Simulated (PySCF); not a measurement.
Compound: C4H9NSi.
Atom-mapped SMILES: `[CH2:1]=[N:2][SiH2:3][CH:4]1[CH2:5][CH2:6]1` (hydrogens: H7, H8 on C1; H9, H10 on Si3; H11 on C4; H12, H13 on C5; H14, H15 on C6)

Computed with core-valence-separated Tamm–Dancoff BHandHLYP/aug-pcX-1 (pcseg-1 on H, def2-SVPD on Si) in PySCF, non-relativistic, gas phase, PBE0-D3(BJ)/def2-SVP geometry. Absolute energies from this functional tend to lie a few eV below measured edges; no shift was applied.

Task: What does the C 1s absorption edge look like?

Result: 
| E (eV) | f | core hole on | main final orbital | polarisation |
| --- | --- | --- | --- | --- |
| 282.65 | 0.0698 | C1 | LUMO (78 %) | normal to the local trigonal plane |
| 285.60 | 0.0132 | C4 | LUMO+3 (47 %) | – |
| 285.66 | 0.0089 | C4 | LUMO (78 %) | – |
| 285.86 | 0.0158 | C5/C6 | LUMO+1/LUMO+2 (2 roots, f summed) | – |
| 286.08 | 0.0092 | C4 | spread | – |
| 286.18 | 0.0483 | C5/C6 | LUMO+3 (2 roots, f summed) | – |
| 286.35 | 0.0258 | C6 | LUMO (51 %) | – |
| 286.42 | 0.0234 | C5 | LUMO (57 %) | – |
| 286.51 | 0.0087 | C4 | spread | – |
| 286.62 | 0.0219 | C4 | spread | – |
| 286.72 | 0.0215 | C5 | LUMO/LUMO+2 (2 roots, f summed) | – |
| 286.76 | 0.0050 | C6 | LUMO+1 (42 %) | – |
| 286.89 | 0.0106 | C4 | LUMO+5 (55 %) | – |
| 286.94 | 0.0077 | C4 | spread | – |
| 287.06 | 0.0174 | C6 | spread | – |
| 287.19 | 0.0127 | C5 | LUMO+4 (35 %) | – |

The first line with a tenth or more of the strongest one's intensity is at 282.65 eV (f = 0.070), with the hole on C1 (C=N carbon), polarised normal to the local trigonal plane: a 1s→π* resonance. It is also the strongest listed.

Task: Give energies, oscillator strengths and core holes at the N K edge.

Result: 
| E (eV) | f | core hole on | main final orbital |
| --- | --- | --- | --- |
| 395.46 | 0.0563 | N2 | LUMO (83 %) |
| 400.28 | 0.0105 | N2 | spread |
| 400.88 | 0.0092 | N2 | LUMO+1 (43 %) |
| 401.12 | 0.0006 | N2 | LUMO+3 (36 %) |
| 401.37 | 0.0019 | N2 | LUMO+7 (31 %) |
| 401.61 | 0.0032 | N2 | LUMO+6 (42 %) |
| 401.74 | 0.0015 | N2 | spread |

The first line with a tenth or more of the strongest one's intensity is at 395.46 eV (f = 0.056), with the hole on N2 (C=N nitrogen). It is also the strongest listed.

Roots within 0.03 eV whose holes lie on the same, on equivalent or on shared atoms are summed into one line, and the highest roots are left out, as the search may have cut off their partners. Final orbitals are the ground state's empty Kohn–Sham orbitals. A dash: too weak, shared between unlike atoms, or no plane or axis to refer to.

Task: What length of transition dipole belongs to the line at 286.35 eV?

Result: From f = (2/3) ΔE |μ|² in atomic units, with ΔE = 10.523 Eh and f = 0.0258: |μ| = 0.061 au = 0.15 D.

The list ends where the root search ended, not at a threshold.

Conformer computed: `[CH2:1]=[N:2][SiH2:3][CH:4]1[CH2:5][CH2:6]1`: C1–N2–Si3–C4 -119°, N2–Si3–C4–C5 85°.

One conformer stands for the species.

The PySCF run behind this (15 atoms in its input) took 48 s on one thread (processor not recorded).
